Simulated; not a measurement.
Task: Lr XXXIII, configuration [Xe] 4f14 5d3. Method: Dirac Kohn-Sham, PBE, spin-unpolarised, spherical densities, point nucleus; open shells are shared between the two j in proportion to 2j + 1; computed with a radial shooting solver on a logarithmic mesh with Libxc functionals.

Spin-orbit splittings of the eigenvalues, e(l+1/2) - e(l-1/2), with zeta = 2 splitting/(2l+1) and mean radii in bohr:

shell  occ.  splitting (eV)  zeta (eV)  <r> j=l-1/2  <r> j=l+1/2
2p        6            6847       4565      0.03730      0.04918
3p        6            1628       1085       0.1148       0.1359
3d       10           304.5      121.8       0.1163       0.1223
4p        6           454.6      303.1       0.2603       0.2991
4d       10           79.81      31.92       0.2911       0.3018
4f       14           23.01      6.573       0.2811       0.2861
5p        6               ?          ?       0.5182       0.5787
5d        3           24.61      9.844       0.5981       0.6137
6p        0           60.84      40.56       0.8851       0.9636

Estimate the 5p splitting.

Result: 142.2 eV (zeta = 94.78 eV).

Time and hardware: the run behind this took 0.16 s (wall time) on one thread (processor not recorded).
